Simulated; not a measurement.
Reactions of CH$_{7}$NO$_{2}$Si (`OC(O)N[SiH3]`).

Program: an electronic-structure code. Geometries: PBE0-D4/def2-TZVP. ΔE: electronic, gas phase. CCSD(T)/CBS is the MP2 limit (def2-TZVPP, def2-QZVPP) plus CCSD(T) − MP2 in def2-TZVPP, frozen cores. This one scheme is used for every species, atoms too. Open shells (•) are unrestricted, without spin–orbit coupling. Spin–orbit coupling would lower the free atoms: a little for C, O, Si. Bonds to Br are less sure, by a few kJ/mol each and by 10 to 20 or more in all where they break to atoms, as the def2 sets lack core-valence functions. Scalar relativity is left out up to krypton. One conformer a species, not always the lowest.

**Question.** Order these by ΔE at CCSD(T)/CBS, lowest first. (An estimate is asked.)
A. `OC(O)N[SiH3]` + HBr → `OC(O)Br` + `N[SiH3]`
B. `OC(O)N[SiH3]` + `C[O][Al]([OH])[OH]` → `C[O][Al]([OH])[O][SiH3]` + `NC(O)O`
C. `OC(O)N[SiH3]` → C• + 7 H• + N• + 2 O• + Si•
D. `OC(O)N[SiH3]` → `NC(O)O[SiH3]`

**Answer.** B (-70.0 kJ/mol), D (-44.4 kJ/mol), A (+14.5 kJ/mol), C (+4265.3 kJ/mol).

Largest T1 diagnostic: 0.012, for `C[O][Al]([OH])[OH]`.

Wall-clock times of runs on species here: CCSD(T)/def2-TZVPP single point (8 runs), 0.89 s to 4.1 min each. They ran on 2 to 4 threads of various AMD EPYC and Arm Neoverse processors, plus one NVIDIA H100 GPU for one of the runs. Shared hosts and GPUs; development build.
